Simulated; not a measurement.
Reactions of C₂H₆OZn, SMILES `CO[CH2][ZnH]`.

Calculated with an electronic-structure code (gas phase, PBE0-D4/def2-TZVP geometries, no zero-point term in ΔE). CCSD(T)/CBS adds triple-zeta CCSD(T) − MP2 to the extrapolated MP2 energy (def2 sets, frozen cores). This one scheme is used for every species. For Ge outer-core shells are correlated without core-valence functions, which leaves a few kJ/mol of doubt a bond. Scalar relativity is left out up to krypton. Each species was taken in one conformer, which may not be the lowest.

Q: Order these by ΔE at CCSD(T)/CBS, lowest first. (An estimate is asked.)
A. `CO[CH2][ZnH]` + `CO[SiH](C)F` → `C[SiH](F)[ZnH]` + `COCOC`
B. `CO[CH2][ZnH]` + CH₃NH₂ → `CNCOC` + `[ZnH2]`
C. `CO[CH2][ZnH]` + `CNCO` → `CN(C)CO` + `O[CH2][ZnH]`
D. `CO[CH2][ZnH]` + `O[SiH3]` → `[SiH3]O[CH2][ZnH]` + CH₃OH
E. `CO[CH2][ZnH]` + `O=C[O][GeH3]` → `[ZnH][O][GeH3]` + `COCC=O`
F. `CO[CH2][ZnH]` + HCl → `Cl[CH2][ZnH]` + CH₃OH
G. `CO[CH2][ZnH]` + `BNC` → `B[N](C)[ZnH]` + `COC`

A: G (-53.3 kJ/mol), E (-41.4 kJ/mol), F (-27.4 kJ/mol), C (-12.3 kJ/mol), B (+2.7 kJ/mol), D (+17.3 kJ/mol), A (+118.7 kJ/mol).

Largest T1 diagnostic: 0.016, for `[ZnH2]`.

Wall-clock times of runs on species here (2 to 14 atoms): PBE0-D4/def2-TZVP relaxation (21 runs), 0.65 to 45 s each; PBE0-D4/def2-TZVP vibrational analysis (19 runs), 1.5 s to 3.4 min each. They ran on 2 to 4 threads of various AMD EPYC, Arm Neoverse and Intel Xeon processors (where recorded). Some hosts were shared, and the program was a development build.
